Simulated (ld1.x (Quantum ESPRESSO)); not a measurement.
## hydrogen (H): PAW pseudisation with PBE, scalar-relativistic reference atom.

hydrogen, PAW, made with ld1.x (Quantum ESPRESSO) 7.5 (PBE, scalar-relativistic). Core none, reference 1s1. Waves: 1s (bound): rcut 0.90, rcutus 1.25 bohr; 1s channel at 3.7 Ry: rcut 0.90, rcutus 1.25 bohr; 2p channel at 0.05 Ry: rc 1.30 bohr. Local part: the p channel. Core correction: none. Augmentation charge: PSQ, radius 0.80 bohr.

Problem. Does the generator finish with these settings?

Solution. Yes, a potential is produced and its reference levels are reproduced.

Problem. Estimate the cutoffs (Ry, on a coarse ladder) from which the occupation-weighted sum of valence levels, in a spherical-Bessel basis at the reference potential, stays within 10 and 1 mRy of its value at 400 Ry.

Solution. 15 Ry and 25 Ry.

Problem. What does a ghost test show?

Solution. No extra level below or beside the all-electron valence levels (s, p, d, f tested).

Problem. Is the overlap operator S = 1 + Σ q|β⟩⟨β| positive definite (Bessel basis up to 400 Ry)?

Solution. Yes: its lowest eigenvalue is 0.91 (s channel).

The calculation behind this took 0.29 s on one thread (processor not recorded).
